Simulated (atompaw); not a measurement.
## Tm (Z = 69): PAW (atompaw) pseudisation with PBE, scalar-relativistic reference atom.

Tm, PAW, made with atompaw 4.2.0.5 (PBE, scalar-relativistic). Core [Kr] 4d10 4f12, reference 5s2 5p6 5d1 6s1 6p0 (charge +1). Waves: 5s (bound): rc 1.60 bohr; 6s (bound): rc 2.65 bohr; 5p (bound): rc 2.05 bohr; 6p (bound, empty): rc 2.65 bohr; 5d (bound): rc 2.45 bohr; 5d channel at 1.9 Ry: rc 2.45 bohr. Local part: troulliermartins scheme with l = 3 at 0 Ry, radius 2.50 bohr. Core correction: smooth core density matched at 2.05 bohr. Augmentation charge: sinc compensation charge, radius 2.15 bohr; PAW radius 2.65 bohr; waves and projectors: custom rrkj gramschmidtortho.

All-electron outer shells of the reference configuration (PBE, scalar-relativistic, ld1.x):

```csv
shell,level (eV),outermost node (bohr),outermost maximum (bohr)
5s,-64.28,0.59,1.08
5p,-37.00,0.63,1.24
4f,-16.18,–,0.49
6s,-9.93,1.46,2.98
5d,-8.04,0.71,1.83
6p,-5.94,1.76,3.87
```

Q: Does the generator finish with these settings?

A: No. atompaw 4.2.0.5 stopped with "atompaw: The overlap operator has at least one negative eigenvalue!": the overlap operator built from these waves and projectors is not positive definite.

Time and hardware: the atompaw run behind this lasted 28 s of wall time on one thread (processor not recorded).
